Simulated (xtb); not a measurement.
C$_{4}$H$_{12}$Al$_{2}$F$_{2}$, singlet, at a GFN2-xTB geometry (such geometries of metal compounds can be far from the true shape), atoms displaced at random by about 0.02 Å a coordinate. Base run: GFN1-xTB (xtb).

xtb was given this input:
```
$ xtb mol.xyz --gfn 1 --opt --json

# file mol.xyz
20

Al     1.44429788    -0.01588211     0.00541998
Al    -1.43326697     0.01355551     0.01436210
F      0.00547081     1.19119128     0.03106063
C      2.24632588    -0.02682671     1.85089590
H      1.94822201    -0.91754199     2.40500999
H      1.85809441     0.80212424     2.43687332
H      3.27576687     0.00454947     1.84759194
C      2.14522808     0.00174082    -1.81673775
H      2.82240680    -0.87083241    -2.04873221
H      2.72741840     0.90407810    -2.05108124
H      1.35495207    -0.07570228    -2.58633415
F     -0.01383596    -1.17747538    -0.02680304
C     -2.13604609     0.05397432     1.81244903
H     -2.84180004    -0.81039289     2.03503481
H     -2.74681700     0.91700949     2.06909572
H     -1.37673596    -0.04989051     2.58280362
C     -2.19942235     0.04309418    -1.86385124
H     -1.95082146    -0.94814727    -2.40851769
H     -1.81047305     0.85078039    -2.48097502
H     -3.24365500     0.13580107    -1.85587769
```

Base: optimiser steps 7.

A changed run: ΔE vs base (kcal/mol) -6.62; optimiser steps 9.

**Question.** What was changed between the two runs?
A. alpb = dmf
B. opt level = lax
C. opt level = tight
D. opt level = crude
E. opt level = extreme

**Answer.** A, alpb = dmf
